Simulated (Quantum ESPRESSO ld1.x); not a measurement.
Question: All-electron atom: Po in [Hg] 6p3.75 7p0.25 (fractional occupations, a model configuration). Calculated with ld1.x of Quantum ESPRESSO 7.5: scalar-relativistic Kohn-Sham, LDA (Slater exchange, Perdew-Wang correlation), spin-polarised, spherical densities, point nucleus; open shells are filled with parallel spins first. Some entries of the table are withheld. Estimate them.

orbital,occ.,eigenvalue (hartree),<r> (bohr)
1s up,1,-3425.76,0.01554
1s down,1,-3425.75,0.01554
2s up,1,-618.371,0.06539
2s down,1,-618.370,0.06539
2p up,3,-527.537,0.05969
2p down,3,-527.536,0.05969
3s up,1,-150.102,0.1688
3s down,1,-150.102,0.1688
3p up,3,-124.255,0.1712
3p down,3,-124.254,0.1712
3d up,5,-98.6950,0.1552
3d down,5,-98.6942,0.1552
4s up,1,-34.9172,0.3703
4s down,1,-34.9159,0.3703
4p up,3,-26.4508,0.3957
4p down,3,-26.4493,0.3957
4d up,5,-16.9079,0.4145
4d down,5,-16.9063,0.4145
4f up,7,-6.42427,0.4291
4f down,7,-6.42254,0.4290
5s up,1,-6.37548,0.8084
5s down,1,-6.37187,0.8084
5p up,3,-3.95571,0.9206
5p down,3,-3.95152,0.9201
5d up,5,-1.27784,1.178
5d down,5,-1.26795,1.172
6s up,1,-0.69474,2.045
6s down,1,-0.65677,2.034
6p up,3,-0.27212,2.743
6p down,0.75,-0.23057,2.790
7s up,0,-0.05434,6.819
7s down,0,-0.04461,7.405
7p up,0.25,-0.01989,12.30
7p down,0,-0.01623,13.18
6d up,0,(1),(2)
6d down,0,(3),(4)

Answer: 
(1) 6d up eigenvalue (hartree): -0.00795
(2) 6d up <r> (bohr): 14.50
(3) 6d down eigenvalue (hartree): -0.00497
(4) 6d down <r> (bohr): 17.00

Run time: the calculation behind this took 1 s of wall time on one thread (processor not recorded).
